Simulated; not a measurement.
## An elementary step

Start structure (Si₂H₅Cl₃, closed shell), relaxed at PBE0-D4/def2-TZVP:

```
10
angstrom
Si -1.2026 -1.6443 0.4138
Cl 1.6053 0.4745 1.1561
Cl -0.5179 -1.3460 -1.4911
Cl -2.8719 -2.8213 0.3519
H -1.5805 -0.3389 0.9848
H -0.1657 -2.3515 1.1855
Si 1.2428 1.7832 -0.3941
H 1.8868 3.0718 -0.0517
H 1.8253 1.2201 -1.6312
H -0.2215 1.9523 -0.5241
```

The step: SiH₂Cl₂ ([Cl][SiH2][Cl]) + SiH₃Cl ([SiH3][Cl]) → Si₂H₄Cl₂ ([SiH3][SiH]([Cl])[Cl]) + HCl; bonds formed: Si1–Si7, Cl2–H6; bonds broken: Si1–H6, Cl2–Si7. Program: an electronic-structure code. Basis: def2-TZVPP and def2-QZVPP. Cores are frozen in the correlated methods. Extrapolation: Hartree–Fock as exp(−7.88 √X), correlation as X^−2.97. Energies below are by CCSD(T) at an estimated basis limit (MP2 extrapolated from triple and quadruple zeta, plus CCSD(T) − MP2 in triple zeta).

(1) What are the electronic barrier and the energy of the step, from the start structure to the end structure? (An estimate is asked for; the value comes from the calculation.)

The T1 diagnostic stays at or below 0.012.

## Answers

(1) By the calculation: Barrier 65.35 kcal/mol; step energy 22.40 kcal/mol (uphill); reverse barrier, their difference, 42.95 kcal/mol. Barrier and step energy count from the start structure, the reverse barrier from the end structure.

The saddle point: One imaginary mode of 964i cm⁻¹.
```tsv
pair	start (Å)	saddle (Å)	end (Å)
Si1–Si7	4.29	2.55	2.34
Cl2–H6	3.34	1.69	1.29
Si1–H6	1.47	1.80	3.58
Cl2–Si7	2.06	2.55	3.94
```

Zero-point energy (harmonic, PBE0-D4): ZPE is 29.75 kcal/mol at the start and 27.99 kcal/mol at the saddle, so the barrier goes from 65.35 to 63.58 kcal/mol.

Labels in which every atom is bracketed show which atoms are joined, not bond orders.

For scale, one of the runs: CCSD(T)/def2-TZVPP, 280 basis functions, launched by `dft run in.yaml --threads 8 --pin off --events-out ev --progress --plain --max-ram 19148MiB`. The run took 2.1 min on 8 CPU threads of an Arm Neoverse V1 (shared host), with 6.9 GiB of host memory at its peak.
